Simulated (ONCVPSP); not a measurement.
## What one change does to a pseudopotential (neptunium, ONCV)

neptunium (Np), optimised norm-conserving Vanderbilt (ONCV), made with ONCVPSP 4.0.1 (PBE, scalar-relativistic). Core [Xe] 4f14 5d10 6s2, reference 5f4 6p6 6d1 7s2. Waves: 7s: rc 3.05 bohr, ncon 3, nbas 7, qcut 1.9 1/bohr, 1 projector; 6p: rc 2.40 bohr, ncon 3, nbas 7, qcut 6.3 1/bohr, 2 projectors, debl 3.5 Ha; 6d: rc 3.20 bohr, ncon 4, nbas 9, qcut 3.9 1/bohr, 1 projector; 5f: rc 1.15 bohr, ncon 4, nbas 7, qcut 8.7 1/bohr, 3 projectors, debl 2.7 Ha. Local part: polynomial inside 1.00 bohr (lpopt 5, dvloc0 1 Ha). Core correction: Teter function, fcfact 5.25, rcfact 1.25.

Change: all radii but the core radius scaled by about 0.90 (s 2.74, p 2.16, d 2.86, f 1.04 bohr); local potential polynomial inside 0.90 bohr (lpopt 5, dvloc0 1 Ha).

Cutoffs: the cutoffs (Ha) at which the residual kinetic energy of the hardest occupied pseudo-wave falls to 1 and 0.1 mHa per electron; they do not see the model core or the augmentation charge, which bear on the density cutoff. Errors are all-electron minus pseudo energies relative to the spin-unpolarised reference configuration.

Question: Predict the effect on cutoff, ghosts and configuration errors.

Answer: The potential gets harder (138 Ha and 160 Ha → 171 Ha and 196 Ha); the bound ghosts move from d, p, s to d, f, p, s; the number of tests with a reliable result goes from 3 to 2. A smaller radius makes the pseudo-wave follow the all-electron one further in, where it bends more sharply, so more plane waves are needed.

| quantity | base | changed |
| --- | --- | --- |
| cutoff, loose | 138 Ha | 171 Ha |
| cutoff, tight | 160 Ha | 196 Ha |
| loose cutoff by channel | s 1.8 Ha, p 12 Ha, d 4.9 Ha, f 138 Ha | s 1.9 Ha, p 13 Ha, d 4.9 Ha, f 171 Ha |
| bound ghosts | s, p, d | s, p, d, f |
| GHOST(+) flags under 300 eV | none | none |
| tests with a reliable result | 3 of 4 | 2 of 4 |
| error for 5f4 6p6 6d1 7s1, meV [ΔE 6.82 eV] | -4.2 | -2.5 |
| error for 5f4 6p6 6d1 7s1 7p1, meV [ΔE 3.28 eV] | -4.1 | -4.2 |
| rms error of d²Exc/dni dnj with the model core, mHa | 2.08 | 2.03 |

 A true bound ghost makes a file unfit for plane-wave use even where its test errors are small: the radial tests pick states by their node count and pass the ghost by.

Of two timed runs behind this, the shorter took 4.8 s of wall time and the longer 4.9 s, on one thread (processor not recorded).
